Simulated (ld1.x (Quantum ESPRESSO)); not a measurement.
The numbers below are computed, except where a source is named.
## Hardness and transferability of assorted potentials

Generated with ld1.x 7.5 (TM, RRKJ, ultrasoft, PAW), atompaw 4.2 or ONCVPSP 4.0.1. The cutoff is in Ry: for ld1.x and atompaw files where the sum of valence levels is converged to 10 mRy in a Bessel basis, for ONCV files where the hardest occupied wave has 1 mHa per electron of residual kinetic energy. The error is the largest all-electron minus pseudo excitation energy over each file’s own test configurations (ionisations up to +4, promotions, holes and added fractions of an electron), all of which were solved. The labels leave out finer settings (local radius, basis sizes, second energies), which also bear on the numbers. Spin-polarised tests are not counted. The rows are a selection from randomly drawn settings: files with unsolved tests, undetermined cutoffs or missed reference levels are left out.

```tsv
element	potential	cutoff (Ry)	largest error (meV)	bound ghosts
He	PAW, PBE, scalar-relativistic, rc 0.80/0.80 (sp), local smoothed, core correction no, reference 1s1	50	+0.2	none
Mn	TM, PBEsol, scalar-relativistic, rc 1.30/0.90/1.20 (spd), local p, core correction no, reference 3s2 3p6 3d5 4s0 4p0	140	+964	none
Co	TM, LDA (PZ), scalar-relativistic, rc 0.85/1.15/1.40 (spd), local s, core correction no, reference 3s2 3p6 3d7 4s0 4p0	200	+175	none
Mo	TM, PBEsol, scalar-relativistic, rc 2.25/4.20/2.05 (spd), local smoothed, core correction yes, reference 4d5 5s1 5p0	40	-492	none
Gd	PAW, PW91, scalar-relativistic, rc 2.60/2.20/2.10/1.45 (spdf), local smoothed, core correction yes, reference 4f7 5s2 5p6 5d1 6s1 6p0	70	+47	none
Bi	TM semilocal, LDA (PZ), scalar-relativistic, rc 1.85/2.00/2.00 (spd), local s, core correction yes, reference 5d10 6s1 6p4	55	-59	none
Po	TM, PBEsol, scalar-relativistic, rc 1.80/2.35/1.35 (spd), local s, core correction yes, reference 5d10 6s1.75 6p4.25	80	-265	none
```

Q: Fill in the row for Au: TM, PBE, fully relativistic, rc 2.40/3.30/2.30 (spd), local s, core correction yes, reference 5d10 6s1 6p0.

A: cutoff 40 Ry, largest error -877 meV, bound ghosts: none.

Cost: 8 timed runs behind this took 0.52 to 3.4 s of wall time each (median 2.7 s), on one thread (processor not recorded).
